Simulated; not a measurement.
Species: the phosphorus ion P2+. Configuration: [Ne] 3s2 3p0.75 4p0.25 (fractional occupations, a model configuration). Calculated with a radial shooting solver on a logarithmic mesh with Libxc functionals: Dirac Kohn-Sham, LDA (Slater exchange, Perdew-Wang correlation), spin-unpolarised, spherical densities, finite nucleus; open shells are shared between the two j in proportion to 2j + 1; Fermi nuclear charge, rms radius 3.1889 fm.

Unscreened Slater integrals over Kohn-Sham orbitals (eV). Large and small components are both included.

integral           value
F0(4p3/2,4p3/2)   4.9861
F2(4p3/2,4p3/2)   2.6426
F0(4p3/2,4p1/2)   4.9906
G2(4p3/2,4p1/2)   2.6447
F0(4p3/2,3p3/2)   6.3542
F2(4p3/2,3p3/2)   1.6924
G0(4p3/2,3p3/2)  0.46989
G2(4p3/2,3p3/2)  0.57675
F0(4p3/2,3p1/2)   6.3569
G2(4p3/2,3p1/2)  0.57719
F0(4p1/2,4p1/2)   4.9952
F0(4p1/2,3p3/2)   6.3641
G2(4p1/2,3p3/2)  0.57708
F0(4p1/2,3p1/2)   6.3669
G0(4p1/2,3p1/2)  0.47081
F0(3p3/2,3p3/2)   12.627
F2(3p3/2,3p3/2)   6.4351
F0(3p3/2,3p1/2)   12.645
G2(3p3/2,3p1/2)   6.4429
F0(3p1/2,3p1/2)   12.663

Run time: the calculation behind this took 0.11 s of wall time on one thread (processor not recorded).
